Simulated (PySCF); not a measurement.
## What went wrong, or what changed?

The sound run of [Ra(NH3)]2+ (singlet) uses PySCF 2.14.0, RKS TPSS, Ra CRENBL with ECP78, N def2-SVP, H def2-SVP; non-relativistic Hamiltonian with scalar-relativistic core potentials where named; density fitting; no spin-orbit coupling, grid (50, 194), threshold 1e-8 and 55 cycles at the relaxed geometry. This run differs:

```python
mol = gto.M(atom='''
Ra     0.00000     0.00000    -0.20961
N     -0.00000    -0.00000     2.64816
H      0.93487     0.00004     3.09281
H     -0.46746     0.80960     3.09281
H     -0.46740    -0.80964     3.09281''',
    basis={'Ra': 'CRENBL', 'N': 'def2-SVP', 'H': 'def2-SVP'},
    ecp={'Ra': 'CRENBL'},
    charge=2, spin=0)
mf = dft.RKS(mol, xc='TPSS')
mf.grids.atom_grid = (50, 194)
mf = mf.density_fit()  # fitting sets: Ra AutoAux, N def2-universal-JKFIT, H def2-universal-JKFIT
mf.conv_tol = 1e-08; mf.max_cycle = 65
mf.kernel(mf.get_init_guess(key='1e'))
mf.nuc_grad_method().kernel()
```

Q: What was changed, and how did it end?

A: The start was changed to the bare core Hamiltonian. It converged in 13 cycles, 0.000 eV from the sound run, largest force component 0.02 eV/Å. The cycle limit differs too. No harm here: the result survives it.
```
init E= -56.1414582450077
cycle= 1 E= -56.8480148855533  delta_E= -0.707  |g|= 4.02  |ddm|= 60.3
cycle= 2 E= -40.526256205497  delta_E= 16.3  |g|= 6.81  |ddm|= 63.5
cycle= 3 E= -59.5910382399694  delta_E= -19.1  |g|= 5.42  |ddm|= 11.9
cycle= 4 E= -62.1589088981443  delta_E= -2.57  |g|= 4.79  |ddm|= 4.23
cycle= 5 E= -77.7814596204472  delta_E= -15.6  |g|= 2.99  |ddm|= 9.01
...
cycle= 11 E= -80.1010814578965  delta_E= -7.02e-06  |g|= 0.00165  |ddm|= 0.0432
cycle= 12 E= -80.1010821705764  delta_E= -7.13e-07  |g|= 0.000164  |ddm|= 0.00703
cycle= 13 E= -80.101082177652  delta_E= -7.08e-09  |g|= 3.95e-05  |ddm|= 0.001
Extra cycle  E= -80.1010821769609  delta_E= 6.91e-10  |g|= 6.99e-05  |ddm|= 0.00042
converged SCF energy = -80.1010821769609
```

Run from Python with OMP_NUM_THREADS=2; the lines above give its settings.
It took 2.3 s on 2 threads of Arm Neoverse V1, on a shared host.

No frequency check is given that shows the relaxed geometry to be a minimum.
